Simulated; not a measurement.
Species: neutral flerovium. Configuration: [Rn] 5f14 6d10 7s2 7p2 (a chosen configuration; the ground configuration is not known). Calculated with a radial shooting solver on a logarithmic mesh with Libxc functionals: scalar-relativistic Kohn-Sham, r2SCAN, spin-polarised, spherical densities, finite nucleus; open shells are filled with parallel spins first (spin-orbit coupling, left out, can overturn this in heavy ions); meta-GGA in the generalised Kohn-Sham scheme; Fermi nuclear charge, rms radius 6.1 fm (estimated from 0.836 A^(1/3) + 0.57 fm).

Local quantities along the radius. ELF = 1/(1 + alpha^2) is the electron localisation function; alpha = (tau - tau_W)/tau_unif compares the Pauli kinetic energy density with that of the uniform gas (summed over spins); 4 pi r^2 rho is in e/bohr; r v_xc is r times the local exchange-correlation potential of spin up (hartree bohr, multiplicative part alone); -r V(r) is the screened charge that the Kohn-Sham potential of spin up presents (atomic units). tau is taken from the large components.

r (bohr)	ELF	alpha	4 pi r^2 rho	r v_xc	-r V(r)
0.0009876	1.000	0.01744	75.48	-0.2488	113.1
0.00136	0.999	0.02403	99.58	-0.2932	112.8
0.001888	0.999	0.03552	127.3	-0.3469	112.3
0.0026	0.997	0.05633	154.1	-0.4066	111.6
0.003609	0.990	0.1003	175.3	-0.4748	110.7
0.004971	0.962	0.1991	183.0	-0.5498	109.6
0.0069	0.832	0.4500	174.0	-0.6140	108.0
0.009502	0.512	0.9766	156.6	-0.5368	105.9
0.01309	0.333	1.416	152.6	-0.6224	103.4
0.01817	0.496	1.007	183.9	-0.7710	100.0
0.02502	0.730	0.6076	230.4	-0.9817	96.00
0.03473	0.702	0.6513	234.0	-1.073	90.78
0.04782	0.397	1.232	195.0	-1.011	84.51
0.06586	0.456	1.093	206.7	-1.212	77.32
0.09143	0.695	0.6625	239.9	-1.538	68.91
0.1259	0.433	1.144	182.9	-1.364	59.52
0.1748	0.486	1.029	175.2	-1.623	49.68
0.2407	0.694	0.6640	172.2	-1.871	40.08
0.3315	0.317	1.467	89.02	-1.442	30.78
0.4601	0.587	0.8381	80.41	-1.796	22.56
0.6337	0.569	0.8699	61.12	-1.738	15.33
0.8797	0.439	1.131	32.26	-1.550	9.723
1.211	0.565	0.8781	19.33	-1.489	5.929
1.682	0.516	0.9686	9.492	-1.310	3.380
2.316	0.440	1.127	3.794	-1.169	2.031
3.189	0.437	1.135	1.321	-1.040	1.345
4.427	0.445	1.118	0.4144	-0.7895	0.8664
6.097	0.217	1.900	0.09208	-0.2478	0.2596
8.464	0.021	6.812	0.008743	-0.2159	0.2167
11.66	0.000	51.75	0.0002979	-0.07325	0.07327

On this mesh the ELF has minima near r = 0.013, 0.056, 0.15, 0.33, 0.88 bohr, which separate the shells, and maxima near 0.029 (0.76), 0.091 (0.69), 0.24 (0.69), 0.54 (0.65), 1.2 (0.56), 3.8 (0.46).

Time and hardware: the calculation behind this took 0.45 s of wall time on one thread of Arm Neoverse N1. The host was shared with other jobs.
